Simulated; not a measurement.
A set of 12 reactions (ligand exchange), with CCSD(T)/CBS values in kJ/mol:

```
                                                                   reaction      ΔE
`CN[SiH2][GaH2]` + `[SiH3]N[SiH3]` → `[SiH3][N]([SiH3])[GaH2]` + `CN[SiH3]`   -58.9
  `[SiH3]C([SiH3])(Cl)Cl` + `OB[SiH3]` → `[SiH3]BO[SiH3]` + `[SiH3]C(Cl)Cl`   -82.4
                                 `[F][Mg][Cl]` + HCl → `[Cl][Mg][Cl]` + H–F   -23.1
                          `OC[CH2][SnH3]` + `N=CS` → `N=C[S][SnH3]` + `CCO`   -78.8
    `C[CH2][GeH]([OH])[OH]` + `O[SiH3]` → `[OH][GeH]([OH])[O][SiH3]` + `CC`   -73.5
                           `BB[SiH3]` + `[OH][AlH2]` → `BB[O][AlH2]` + SiH₄  -124.4
                     `C[SiH](C)[SnH3]` + `CCO` → `CC[O][SnH3]` + `C[SiH2]C`     9.2
                           `[BH2][AlH][O]C` + CH₃OH → `C[O][AlH][O]C` + BH₃  -164.7
                    `[OH][In]([OH])[Br]` + HBr → `[OH][In]([Br])[Br]` + H₂O  -107.7
                                    `P[SiH]1CN1` + H–F → `F[SiH]1CN1` + PH₃  -110.4
                              `CB(F)[SiH3]` + `C=N` → `C=NB(F)[SiH3]` + CH₄   -90.1
                `C[NH][In]([CH3])[Cl]` + HI → `[CH3][In]([Cl])[I]` + CH₃NH₂  -137.3
```

Program: an electronic-structure code. Geometries: PBE0-D4/def2-TZVP. ΔE: electronic, gas phase. CCSD(T)/CBS is the MP2 limit (def2-TZVPP, def2-QZVPP) plus CCSD(T) − MP2 in def2-TZVPP, frozen cores. This one scheme is used for every species. Functionals use def2-TZVPP. B3LYP here is the variant with VWN-RPA as its local correlation; programs differ in this. def2 core potentials past Kr. For Br, Ga, Ge, I, In, Mg, Sn outer-core shells are correlated without core-valence functions, which leaves a few kJ/mol of doubt a bond. Scalar relativity is left out up to krypton. Each species was taken in one conformer, which may not be the lowest.

Give the mean, mean absolute and largest difference (level minus CCSD(T)/CBS, kJ/mol) for: r2SCAN-D4, PBE0-D4, B3LYP-D4, ωB97X-V, ωB97M-V, r2SCAN, B3LYP, HF/def2-TZVPP, MP2/def2-TZVPP, CCSD/def2-TZVPP, CCSD(T)/def2-TZVPP, SCS-MP2/def2-QZVPP, HF/CBS(def2), MP2/CBS(def2). (Estimate.)

The calculation gave: 
| level | mean | mean absolute | largest |
| --- | --- | --- | --- |
| r2SCAN-D4 | -0.6 | 4.6 | -13.1 |
| PBE0-D4 | 3.8 | 8.1 | 15.6 |
| B3LYP-D4 | -2.5 | 4.9 | -13.8 |
| ωB97X-V | 0.0 | 3.1 | -8.5 |
| ωB97M-V | -0.5 | 2.8 | -9.5 |
| r2SCAN | -0.8 | 4.7 | -12.8 |
| B3LYP | -3.2 | 7.6 | -16.1 |
| HF/def2-TZVPP | -16.3 | 17.8 | -36.9 |
| MP2/def2-TZVPP | -2.5 | 4.0 | -12.2 |
| CCSD/def2-TZVPP | -1.1 | 3.8 | -9.2 |
| CCSD(T)/def2-TZVPP | 0.4 | 2.8 | 7.7 |
| SCS-MP2/def2-QZVPP | -4.6 | 5.8 | -11.4 |
| HF/CBS(def2) | -16.8 | 18.2 | -38.8 |
| MP2/CBS(def2) | -2.8 | 3.8 | -11.4 |

The largest T1 diagnostic in the set is 0.015, for `C=NB(F)[SiH3]` (customary mark 0.02).

CCSD(T)/CBS is a level of theory with its own doubt, and the functionals carry their triple-zeta basis error, so these figures describe this set and don't rank the functionals.

Wall times of runs on species here (2 to 14 atoms): PBE0-D4/def2-TZVPP single point (46 runs), 0.15 to 7.5 s each on 2 to 4 threads, plus one NVIDIA H100 GPU for 3 of the runs; B97M-V/def2-TZVPP single point (36 runs), 0.45 to 14 s each on 2 to 4 threads; CCSD(T)/def2-TZVPP single point (46 runs), 0.25 s to 9.7 min each on 2 to 4 threads, plus one NVIDIA H100 GPU for 7 of the runs; PBE0-D4/def2-TZVP vibrational analysis (36 runs), 0.8 s to 3.3 min each on 2 to 4 threads, plus one NVIDIA H100 GPU for one of the runs. They ran on various AMD EPYC, Arm Neoverse and Intel Xeon processors (where recorded). Some hosts and some GPUs were shared, so the times are rough. The program was a development build.
